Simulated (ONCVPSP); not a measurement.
# radium (Ra), ONCV: configuration errors across variants

- Element: radium (Ra)
- Generator: ONCVPSP 4.0.1
- Type: optimised norm-conserving Vanderbilt (ONCV)
- Functional: PBE
- Relativity: scalar-relativistic
- Frozen core: [Xe] 4f14 5d10 6s2
- Valence charge: 8
- Reference configuration: 6p6 7s1 7p1
- Partial waves: 7s: rc 4.00 bohr, ncon 4, nbas 7, qcut 1.4 1/bohr, 2 projectors, debl 3.4 Ha; 6p+7p: rc 3.10 bohr, ncon 5, nbas 10, qcut 5.4 1/bohr, 2 projectors; d scattering state at 0.05 Ha: rc 3.30 bohr, ncon 4, nbas 7, qcut 2.7 1/bohr, 1 projector
- Local potential: polynomial inside 1.95 bohr (lpopt 4, dvloc0 6 Ha)
- Core correction: none

All-electron excitation energies from the reference (eV): (1) 6p6 7s2 7p0 -2.341; (2) 6p6 7s1 7p0 3.104; (3) 6p6 7s0 7p0 13.251; (4) 6p6 6d0.5 7s1.5 7p0 -1.354.

2 further variants failed, have other tests or another functional or relativity, and are left out.

Errors AE − PS in meV (a dash: test not solved or not reliable):

| change | (1) | (2) | (3) | (4) | bound ghosts | GHOST(+) flags above zero |
| --- | --- | --- | --- | --- | --- | --- |
| base | +2.1 | +0.1 | +18 | +4.4 | none | s |
| local potential polynomial inside 2.65 bohr (lpopt 5, dvloc0 4 Ha) | +2.1 | +0.1 | +18 | +3.3 | none | s |
| all radii scaled by about 0.92 (s 3.66, p 2.84, d 3.02 bohr); local potential polynomial inside 1.78 bohr (lpopt 4, dvloc0 6 Ha) | +2.1 | 0.0 | +18 | +5.1 | none | s |
| core correction Teter function, fcfact 4.25, rcfact 1.4 | -1.4 | -0.1 | +6.5 | 0.0 | none | s |

(1) Give the same row for: p: rc 3.26.

Results:

(1) +2.1, +0.1, +18, +4.3; bound ghosts: none; GHOST(+) flags above zero: s.

Run times: 5 timed runs behind this took 3.8 to 4.3 s of wall time each (median 4.2 s), on one thread (processor not recorded).
